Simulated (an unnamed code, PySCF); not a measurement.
CH4Cl2InN, SMILES [Cl][In]([Cl])[NH]C. Atoms are numbered in the order given.

```xyz
9

In    -0.0248    -0.0848     0.0882
Cl    -0.3316    -1.0332     2.2037
Cl     1.3428     1.8095    -0.0835
N     -0.6606    -0.9644    -1.6064
C     -0.6851    -0.2985    -2.8963
H     -1.3834    -1.6727    -1.4979
H     -1.6518     0.1842    -3.1381
H     -0.4571    -1.0141    -3.7078
H      0.0891     0.4838    -2.9332
```

Coordinates come from a r2SCAN-D4/def2-SVP optimisation. The structure was generated by enumeration; whether it is a known compound was not checked. The def2 effective core potentials stand for the cores of In; spin–orbit coupling is left out. The values are those of a single conformer.

Two levels are set side by side: PBE-D3(BJ)/def2-SVP (unnamed code) and r2SCAN-D4/def2-SVP (unnamed code). Each level has its own optimised geometry; the coordinates shown are those of the second. Frequencies come from the Hessian of PySCF at each geometry. Differences are taken from unrounded values.

| quantity | r2SCAN-D4 |
|---|---|
| mean bond length (Å) | 1.560 |
| bond In1–Cl2 (Å) | 2.339 |
| bond In1–Cl3 (Å) | 2.343 |
| bond In1–N4 (Å) | 2.012 |
| bond N4–C5 (Å) | 1.452 |
| bond N4–H6 (Å) | 1.018 |
| bond C5–H7 (Å) | 1.107 |
| bond C5–H8 (Å) | 1.106 |
| bond C5–H9 (Å) | 1.101 |
| highest harmonic wavenumber (cm⁻¹) | 3577 |
| mean harmonic wavenumber (cm⁻¹) | 1157 |
| zero-point energy (kcal/mol) | 34.73 |

### Question
What does PBE-D3(BJ) give, and how far is it from r2SCAN-D4? (Estimate from the structure and the level; the computed values follow.)

### Answer

```csv
quantity,PBE-D3(BJ),PBE-D3(BJ) minus r2SCAN-D4
mean bond length (Å),1.572,0.012
bond In1–Cl2 (Å),2.356,0.017
bond In1–Cl3 (Å),2.361,0.018
bond In1–N4 (Å),2.038,0.026
bond N4–C5 (Å),1.456,0.004
bond N4–H6 (Å),1.026,0.008
bond C5–H7 (Å),1.115,0.008
bond C5–H8 (Å),1.114,0.008
bond C5–H9 (Å),1.109,0.008
highest harmonic wavenumber (cm⁻¹),3480,-98
mean harmonic wavenumber (cm⁻¹),1126,-31
zero-point energy (kcal/mol),33.81,-0.92
```
